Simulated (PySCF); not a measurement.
Structure from NMR data

The spectra below were simulated for a compound C5H7FSi2.

¹H NMR (400 MHz, computed): δ 5.34 (m, 2H), 4.48 (m, 2H), 4.45 (m, 2H), 1.92 (t, 1H).

¹³C{¹H} NMR (computed): δ 112.2 (C), 106.7 (CH), 92.7 (C), 82.8 (C), 74.0 (CH2).

Relativity neglected, equivalent nuclei averaged, one conformer, no solvent model. NMR shieldings at PBE0/pcSseg-1/GIAO; coordinates at the GFN2-xTB level; PySCF 2.14.

δ = σ(ref) − σ, references computed at the same level: ¹H, ¹³C against TMS.

Q: Which of these isomers gave the spectra?
A. CC#C[SiH2]C#C[SiH2]F
B. C#C[SiH2][SiH2]C#CCF
C. FCC#C[SiH2]C#C[SiH3]

A: B. 

The formula gives 4 degrees of unsaturation (no ring in the answer). 5 carbon signals for 5 carbons: no two carbons are equivalent. Carbon types of the structure: 3 × C, 1 × CH, 1 × CH2, leaving 4 H on heteroatoms. δC 112.2, 92.7, 82.8: alkyne carbon. δC 106.7: terminal alkyne carbon. δC 74.0: propargylic sp3 CH2 bonded to F; pulled downfield by the heteroatom. δH 5.34: hydrogen on a propargylic sp3 CH2 bonded to F; its carbon carries F, hence the downfield position. δH 1.92: hydrogen on a terminal alkyne carbon; it lies on the axis of the triple bond, in its shielding cone.

The others: FCC#C[SiH2]C#C[SiH3] would give 3 signals for carbon-bound and other non-exchanging H, not 4; CC#C[SiH2]C#C[SiH2]F would give 3 signals for carbon-bound and other non-exchanging H, not 4.

Splittings by ¹⁹F in the carbon and heteronuclear signals aren't shown, as no couplings were computed. Shifts are as computed. Against solution values, carbons near 30 ppm lie about +3 ppm off and those near 130 ppm about +5 ppm. Of 1309 compounds with measured shifts, 239 miss one by over three times the rms of a fit or turn the order of signals round; such compounds aren't used in these exercises. Multiplicities follow the n + 1 count of equivalent neighbours, as no J values were calculated; m marks all less simple cases, F and P coupling included.

Run times: 3 timed runs behind this (PBE0/pcSseg-1 NMR shielding; inputs of 15 atoms) needed 29 to 50 s of wall time each, on one thread of Arm Neoverse N1 or Arm Neoverse V2. The hosts were shared with other jobs, which can slow a run.
